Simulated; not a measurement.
The numbers below are computed, except where a source is named.
At+, configuration [Xe] 4f13 5d10 6s2 6p5 (not the ground configuration).

Level of theory: Dirac Kohn-Sham, PBE, spin-unpolarised, spherical densities, point nucleus; open shells fill j = l - 1/2 first (a radial shooting solver on a logarithmic mesh with Libxc functionals).

Energy parts (eV):
| part | energy |
|---|---|
| total | -623688.24 |
| kinetic | 736796.81 |
| electron-nucleus | -1585247.96 |
| Hartree | 236031.47 |
| exchange-correlation | -11268.55 |

Orbitals (lengths in bohr, moments of r in powers of bohr; r(max) is where P^2 peaks; r(90%) holds 90 % of the orbital's charge):
orbital  occ.  eigenvalue (eV)      <r^2>  r(90%)       <r^4>    r(max)
1s1/2       2        -95789.70  0.0003248  0.0281   2.949e-07  0.009289
2s1/2       2        -17375.97   0.004851   0.100  0.00004162   0.05453
2p1/2       2        -16707.08   0.003395  0.0872  0.00002435   0.03964
2p3/2       4        -14106.67   0.004572  0.0995  0.00004103   0.04771
3s1/2       2        -4266.204    0.03139   0.244    0.001493    0.1535
3p1/2       2        -3964.160    0.02844   0.235    0.001286    0.1428
3p3/2       4        -3377.911    0.03470   0.259    0.001885    0.1590
3d3/2       4        -2887.855    0.02633   0.233    0.001222    0.1231
3d5/2       6        -2764.676    0.02801   0.239    0.001368    0.1275
4s1/2       2        -1028.081     0.1482   0.519     0.03156    0.3435
4p1/2       2        -895.6709     0.1494   0.525     0.03286    0.3404
4p3/2       4        -748.1027     0.1789   0.574     0.04692    0.3726
4d3/2       4        -534.0029     0.1826   0.591     0.05197    0.3622
4d5/2       6        -506.3623     0.1924   0.606     0.05759    0.3718
4f5/2       6        -227.7900     0.1981   0.642     0.07302    0.3234
4f7/2       7        -221.1252     0.2035   0.650     0.07695    0.3276
5s1/2       2        -205.7000     0.6801    1.10      0.6560    0.7309
5p1/2       2        -157.7183     0.7598    1.18      0.8374    0.7597
5p3/2       4        -126.5788     0.9192    1.29       1.230    0.8318
5d3/2       4         -57.6013      1.296    1.57       2.661    0.9292
5d5/2       6         -53.3303      1.380    1.62       3.031    0.9553
6s1/2       2         -29.9909      3.889    2.68       22.36     1.662
6p1/2       2         -18.4925      5.352    3.18       44.28     1.882
6p3/2       3         -14.7151      6.827    3.60       72.51     2.111

The highest occupied level is 6p3/2 at -14.715 eV. Summed over all electrons, <r^2> = 65.36 bohr^2, which gives a Langevin (diamagnetic) susceptibility term of -51.8 x 10^-6 cm^3/mol. The density falls to 0.001 e/bohr^3 at r = 4.28 bohr.

The calculation behind this took 0.2 s of wall time on one thread (processor not recorded).
